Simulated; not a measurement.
Born–Oppenheimer molecular dynamics of AsBF2H4 (8 atoms, charge 0, multiplicity 1). It starts at the highest image of a converged band, a first-order saddle point between two minima.

These are results of RKS B3LYP/def2-SVP, not measurements.

```yaml
ensemble: NVE (velocity Verlet)
time_step: 0.5 fs
steps_asked: 200
starting_velocities_drawn_for: 300 K
seed: 11642
```

Frames 2.5 fs apart, positions in Å.

Velocities at 65.0 fs (Å/ps):

```
B -24.40 3.41 6.39
H -40.09 44.62 23.94
F 2.00 -11.13 -12.73
F 0.14 -13.26 -10.60
H 44.39 32.61 22.88
As 3.28 4.53 3.93
H -14.28 4.43 9.14
H -12.55 4.65 23.12
```

```xyz
8
Properties=species:S:1:pos:R:3 time_fs=65.0 energy_less_start_eV=-1.337 T=2024
B -1.819 -1.223 -1.080
H -2.561 -2.004 -1.687
F -1.333 -1.411 0.161
F -1.426 -0.032 -1.622
H 1.648 0.897 0.586
As 0.414 1.295 1.154
H 0.814 0.839 2.511
H 0.880 2.736 1.491
8
Properties=species:S:1:pos:R:3 time_fs=67.5 energy_less_start_eV=-1.542 T=2287
B -1.877 -1.209 -1.063
H -2.653 -1.888 -1.617
F -1.329 -1.440 0.127
F -1.427 -0.068 -1.647
H 1.810 0.966 0.622
As 0.421 1.306 1.164
H 0.783 0.840 2.555
H 0.849 2.739 1.544
8
Properties=species:S:1:pos:R:3 time_fs=70.0 energy_less_start_eV=-1.454 T=2174
B -1.925 -1.183 -1.045
H -2.771 -1.800 -1.551
F -1.327 -1.470 0.092
F -1.430 -0.108 -1.672
H 1.979 1.033 0.654
As 0.428 1.319 1.174
H 0.758 0.828 2.616
H 0.817 2.736 1.588
8
Properties=species:S:1:pos:R:3 time_fs=72.5 energy_less_start_eV=-1.383 T=2084
B -1.964 -1.150 -1.028
H -2.929 -1.744 -1.490
F -1.327 -1.501 0.056
F -1.435 -0.150 -1.696
H 2.059 1.113 0.717
As 0.437 1.331 1.184
H 0.730 0.817 2.655
H 0.785 2.741 1.630
8
Properties=species:S:1:pos:R:3 time_fs=75.0 energy_less_start_eV=-1.464 T=2188
B -2.004 -1.116 -1.015
H -3.069 -1.677 -1.404
F -1.326 -1.533 0.023
F -1.440 -0.192 -1.721
H 2.028 1.201 0.812
As 0.447 1.342 1.194
H 0.695 0.815 2.648
H 0.751 2.762 1.673
8
Properties=species:S:1:pos:R:3 time_fs=77.5 energy_less_start_eV=-1.549 T=2295
B -2.048 -1.090 -1.004
H -3.154 -1.571 -1.283
F -1.327 -1.566 -0.009
F -1.445 -0.230 -1.749
H 1.923 1.286 0.924
As 0.459 1.353 1.204
H 0.656 0.817 2.612
H 0.708 2.791 1.714
8
Properties=species:S:1:pos:R:3 time_fs=80.0 energy_less_start_eV=-1.384 T=2087
B -2.095 -1.072 -0.993
H -3.206 -1.433 -1.144
F -1.328 -1.599 -0.040
F -1.450 -0.265 -1.779
H 1.863 1.356 1.022
As 0.469 1.365 1.214
H 0.617 0.809 2.585
H 0.649 2.813 1.751
8
Properties=species:S:1:pos:R:3 time_fs=82.5 energy_less_start_eV=-1.535 T=2277
B -2.134 -1.060 -0.977
H -3.287 -1.287 -1.006
F -1.331 -1.633 -0.070
F -1.454 -0.298 -1.811
H 1.952 1.408 1.090
As 0.479 1.378 1.225
H 0.579 0.782 2.601
H 0.572 2.819 1.783
8
Properties=species:S:1:pos:R:3 time_fs=85.0 energy_less_start_eV=-1.478 T=2204
B -2.162 -1.048 -0.958
H -3.394 -1.135 -0.876
F -1.337 -1.667 -0.101
F -1.462 -0.330 -1.845
H 2.102 1.448 1.142
As 0.487 1.391 1.235
H 0.542 0.744 2.643
H 0.482 2.812 1.812
8
Properties=species:S:1:pos:R:3 time_fs=87.5 energy_less_start_eV=-1.249 T=1912
B -2.181 -1.036 -0.938
H -3.449 -0.978 -0.761
F -1.347 -1.700 -0.133
F -1.473 -0.363 -1.878
H 2.184 1.480 1.196
As 0.497 1.404 1.245
H 0.505 0.716 2.671
H 0.386 2.802 1.843
8
Properties=species:S:1:pos:R:3 time_fs=90.0 energy_less_start_eV=-1.342 T=2030
B -2.195 -1.021 -0.918
H -3.405 -0.828 -0.669
F -1.360 -1.733 -0.164
F -1.490 -0.397 -1.909
H 2.154 1.508 1.256
As 0.508 1.417 1.256
H 0.470 0.710 2.659
H 0.294 2.797 1.880
8
Properties=species:S:1:pos:R:3 time_fs=92.5 energy_less_start_eV=-1.483 T=2211
B -2.198 -1.000 -0.901
H -3.298 -0.697 -0.599
F -1.377 -1.767 -0.196
F -1.512 -0.434 -1.938
H 2.034 1.537 1.322
As 0.520 1.429 1.267
H 0.439 0.721 2.615
H 0.211 2.793 1.918
```

Of the whole run (100 fs, mean temperature of the second half 2138 K): The conserved energy stayed within 0.19 meV per atom of its start (net change -0.072 meV per atom), so the integration is sound. The system heated up, since it started high on the potential surface and ran downhill. A run of 0.1 ps of so small a system gives no equilibrium averages. The orbitals stay closed-shell, which can raise the energy where a bond breaks towards radicals; this wasn't checked here.

Run time: 6.7 min on 2 threads of Arm Neoverse V1, on a shared host, peak memory 0.2 GiB.
